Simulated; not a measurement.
Consider the ligand exchange at a B–C bond: `BC1O[AsH][SiH2]1` + `CC(C)N` → `BNC(C)C` + `C1O[AsH][SiH2]1`.

Gas-phase electronic energies from the program, PBE0-D4/def2-TZVP geometries. CCSD(T)/CBS is the MP2 limit (def2-TZVPP, def2-QZVPP) plus CCSD(T) − MP2 in def2-TZVPP, frozen cores. Functionals use def2-TZVPP. For As outer-core shells are correlated without core-valence functions, which leaves a few kJ/mol of doubt a bond. Scalar relativity is left out up to krypton. Each species was taken in one conformer, which may not be the lowest.

| level | ΔE (eV) |
| --- | --- |
| PBE-D4 | -1.28 |
| HF/def2-QZVPP | -1.54 |

Problem. What does CCSD(T)/CBS give? (An estimate is asked.)

Solution. The calculation gave: -1.37 eV. The listed levels differ from it by 0.09, -0.17 eV.

Largest T1 diagnostic among the species: 0.014.

In def2-TZVPP, CCSD(T) changes the Hartree–Fock value by +0.16 eV (the triples alone add +0.03 eV) and MP2 changes it by +0.16 eV. The D4 term adds +0.04 eV with B3LYP and +0.02 eV with PBE0; it sums over pairs of atoms, weighted by their polarisabilities, and B3LYP, whose exchange is more repulsive, gets the larger term.

B3LYP here is the variant with VWN-RPA as its local correlation; programs differ in this.

CCSD(T)/CBS has its own doubt, a few kJ/mol and more with outer-core shells, so smaller differences from it don't rank the levels.

Wall-clock times of runs on species here (9 to 15 atoms): PBE-D4/def2-TZVPP single point (4 runs), 1.9 to 2.9 s each; PBE0-D4/def2-TZVP relaxation (4 runs), 14 to 31 s each; MP2/def2-QZVPP single point (4 runs), 19 to 28 s each; PBE0-D4/def2-TZVP vibrational analysis (2 runs), 1.7 to 2.9 min each. They ran on 4 threads of various Arm Neoverse and Intel Xeon processors. The hosts were shared with other jobs. The program was a development build.
